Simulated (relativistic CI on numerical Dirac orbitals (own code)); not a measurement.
# Electric-dipole lines of Sg57+

Calculated at this level of theory: Dirac-Coulomb-Breit CI, orbitals from a KLI potential per configuration, model QED (radiative potential, 1s self-energy scaled to tabulated hydrogen-like ionisation energies), unscaled Slater integrals (own radial code, finite nucleus).

Configurations in the expansion (outside the closed core [Ar] 3d10): 4s2 4p6 4d10 4f3, 4s2 4p6 4d9 4f4, 4s2 4p5 4d10 4f4, 4s2 4p6 4d10 4f2 5s, 4s2 4p6 4d10 4f2 5p, 4s2 4p6 4d10 4f 5s2, 4s 4p6 4d10 4f4, 4s2 4p6 4d9 4f3 5s, 4s2 4p6 4d10 4f 5s 5p, 4s2 4p6 4d10 4f2 5d, 4s2 4p6 4d9 4f2 5s2, 4s2 4p6 4d10 4f2 6s, 4s 4p6 4d10 4f2 5s2. Levels of other configurations are missing.

```
λ vac (Å)                           Lower                          Upper   A (s⁻¹)  E lower (eV)  E upper (eV)
   27.747    4s2 4p6 4d10 4f3 4I°_9/2 [1]  4s2 4p6 4d9 4f4 2I_11/2 [196]  2.24e+10         0.000       446.835
   27.868    4s2 4p6 4d10 4f3 4I°_9/2 [1]  4s2 4p6 4d9 4f4 4G_11/2 [186]  4.06e+10         0.000       444.891
   27.890    4s2 4p6 4d10 4f3 4I°_9/2 [1]  4s2 4p6 4d9 4f4 2I_11/2 [183]  3.36e+10         0.000       444.554
   27.951    4s2 4p6 4d10 4f3 4I°_9/2 [1]  4s2 4p6 4d9 4f4 4H_11/2 [175]  3.60e+10         0.000       443.571
   28.224    4s2 4p6 4d10 4f3 4I°_9/2 [1]   4s2 4p6 4d9 4f4 4I_9/2 [152]  1.78e+12         0.000       439.282
   28.236    4s2 4p6 4d10 4f3 4I°_9/2 [1]  4s2 4p6 4d9 4f4 4G_11/2 [151]  2.39e+10         0.000       439.104
   28.292    4s2 4p6 4d10 4f3 4I°_9/2 [1]   4s2 4p6 4d9 4f4 4H_9/2 [143]  2.02e+11         0.000       438.230
   28.357    4s2 4p6 4d10 4f3 4I°_9/2 [1]  4s2 4p6 4d9 4f4 4H_11/2 [141]  2.57e+10         0.000       437.227
   28.441    4s2 4p6 4d10 4f3 4I°_9/2 [1]  4s2 4p6 4d9 4f4 6H_11/2 [134]  1.82e+10         0.000       435.929
   28.503    4s2 4p6 4d10 4f3 4I°_9/2 [1]   4s2 4p6 4d9 4f4 4H_7/2 [132]  9.51e+11         0.000       434.979
   28.541    4s2 4p6 4d10 4f3 2D°_3/2 [2]   4s2 4p6 4d9 4f4 4D_3/2 [182]  3.99e+10         9.789       444.191
   28.568    4s2 4p6 4d10 4f3 2D°_3/2 [2]   4s2 4p6 4d9 4f4 2D_5/2 [177]  3.73e+10         9.789       443.786
   28.571    4s2 4p6 4d10 4f3 4I°_9/2 [1]   4s2 4p6 4d9 4f4 2F_7/2 [129]  2.68e+11         0.000       433.957
   28.660    4s2 4p6 4d10 4f3 2D°_3/2 [2]   4s2 4p6 4d9 4f4 4F_3/2 [169]  7.32e+11         9.789       442.388
   28.765    4s2 4p6 4d10 4f3 4I°_9/2 [1]   4s2 4p6 4d9 4f4 2G_9/2 [126]  4.71e+10         0.000       431.024
   28.820    4s2 4p6 4d10 4f3 4I°_9/2 [1]   4s2 4p6 4d9 4f4 4F_7/2 [124]  6.11e+10         0.000       430.198
   28.858    4s2 4p6 4d10 4f3 2D°_3/2 [2]   4s2 4p6 4d9 4f4 2F_5/2 [153]  1.21e+11         9.789       439.420
   28.887    4s2 4p6 4d10 4f3 2D°_3/2 [2]   4s2 4p6 4d9 4f4 4P_1/2 [149]  1.49e+11         9.789       438.991
   28.977    4s2 4p6 4d10 4f3 4G°_5/2 [3]   4s2 4p6 4d9 4f4 4H_7/2 [180]  2.51e+10        16.152       444.021
   29.088    4s2 4p6 4d10 4f3 4G°_5/2 [3]   4s2 4p6 4d9 4f4 4F_3/2 [169]  3.21e+11        16.152       442.388
   29.124    4s2 4p6 4d10 4f3 4I°_9/2 [1]   4s2 4p6 4d9 4f4 2G_9/2 [115]  1.37e+10         0.000       425.713
   29.175    4s2 4p6 4d10 4f3 2D°_3/2 [2]   4s2 4p6 4d9 4f4 4D_3/2 [130]  8.68e+10         9.789       434.760
   29.603    4s2 4p6 4d10 4f3 4G°_5/2 [3]   4s2 4p6 4d9 4f4 4H_7/2 [132]  3.77e+10        16.152       434.979
   29.618    4s2 4p6 4d10 4f3 4G°_5/2 [3]   4s2 4p6 4d9 4f4 4D_3/2 [130]  3.75e+10        16.152       434.760
   29.675    4s2 4p6 4d10 4f3 4G°_5/2 [3]   4s2 4p6 4d9 4f4 2F_7/2 [129]  3.54e+10        16.152       433.957
   30.023   4s2 4p6 4d10 4f3 4I°_11/2 [4]  4s2 4p6 4d9 4f4 4I_13/2 [174]  8.83e+09        30.537       443.495
   30.361    4s2 4p6 4d10 4f3 4G°_5/2 [3]   4s2 4p6 4d9 4f4 2F_7/2 [114]  1.28e+10        16.152       424.523
   30.378    4s2 4p6 4d10 4f3 2G°_9/2 [5]  4s2 4p6 4d9 4f4 4H_11/2 [175]  1.10e+10        35.439       443.571
   30.426    4s2 4p6 4d10 4f3 2G°_7/2 [8]   4s2 4p6 4d9 4f4 4G_9/2 [200]  3.49e+10        39.690       447.185
   30.721  4s2 4p6 4d10 4f3 2L°_15/2 [10]  4s2 4p6 4d9 4f4 4K_17/2 [197]  1.43e+10        43.320       446.901
```

Terms are leading LS components. Brackets give the number of a level in order of energy, since labels repeat. The list gives strong lines, with weight on those to low levels, without lines whose two gauges differ by over a factor of 2.5, among the lowest 200 of 2977 levels, so that lines to higher ones, which can be the strongest, are missing. Levels whose partners in the same complex of configurations lie outside the list can be far off, and so can their lines. Rates are taken at the computed energies, electric ones in the length gauge.

At this charge energies of transitions that change n are usually good to better than 1 %, and those within a shell (Δn = 0) to a few per cent.

LS names give the leading component of a level, which can be under half, so a name can repeat, a term be missing and a line seem to break the LS rules.

Timing: the calculation behind this needed 2.3 s of wall time on one thread (processor not recorded).
